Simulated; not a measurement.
Two structures of CH5AlCl2O, singlet, reached by relaxing down either side of one saddle point (PBE0-D4/def2-TZVP). Energies are electronic, without zero-point energy. Computed with an electronic-structure code (basis: def2-TZVPP and def2-QZVPP); correlated methods freeze the cores. Extrapolation: Hartree–Fock as exp(−7.88 √X), correlation as X^−2.97. First:

Al1  (-0.064, 0.835, 0.949)
O2  (0.095, -0.736, 0.409)
C3  (-0.517, -1.513, -0.584)
Cl4  (-1.527, 2.092, 0.152)
Cl5  (0.977, 1.422, 2.648)
H6  (1.659, 1.199, -0.522)
H7  (1.414, 1.912, -0.490)
H8  (-1.320, -0.975, -1.100)
H9  (0.225, -1.820, -1.328)
H10  (-0.941, -2.416, -0.136)
(Å)

Second:

Al1  (0.284, 1.391, 0.662)
O2  (0.602, -0.179, -0.435)
C3  (-0.306, -1.301, -0.426)
Cl4  (-1.633, 1.970, -0.060)
Cl5  (0.247, 0.500, 2.585)
H6  (0.851, 0.047, -1.338)
H7  (1.509, 2.279, 0.226)
H8  (-1.246, -1.025, -0.903)
H9  (0.168, -2.141, -0.932)
H10  (-0.475, -1.541, 0.621)
(Å)

Which bonds change from the first to the second?

CH₃AlCl₂O ([CH3][O][Al]([Cl])[Cl]) + H₂ → AlHCl₂ ([Cl][AlH][Cl]) + CH₄O ([CH3][OH]) (still joined by a long Al–O bond); bonds formed: Al1–H7, O2–H6; bonds broken: H6–H7; bonds weakened to dative contacts: Al1–O2.

Give the saddle point's structure and its height above each. (Judge from chemistry; the value comes from the calculation.)

By the calculation: 0.973 eV above the first and 1.014 eV above the second (CCSD(T) at an estimated basis limit (MP2 extrapolated from triple and quadruple zeta, plus CCSD(T) − MP2 in triple zeta)).
Al1  (0.129, 1.150, 0.848)
O2  (0.466, -0.425, 0.038)
C3  (-0.371, -1.340, -0.652)
Cl4  (-1.750, 1.929, 0.354)
Cl5  (0.879, 1.407, 2.775)
H6  (1.087, 0.512, -0.509)
H7  (1.315, 1.524, -0.384)
H8  (-1.083, -0.817, -1.296)
H9  (0.250, -2.005, -1.253)
H10  (-0.923, -1.935, 0.077)
(Å)

No T1 diagnostic of these runs exceeds 0.011.

Labels in which every atom is bracketed show which atoms are joined, not bond orders.

For scale, one of the runs: CCSD(T)/def2-TZVPP, 258 basis functions, launched by `dft run in.yaml --threads 8 --pin off --events-out ev --progress --plain --max-ram 19148MiB`. The run took 76 s on 8 CPU threads of an AMD EPYC 7R43 (shared host), with 5.6 GiB of host memory at its peak.
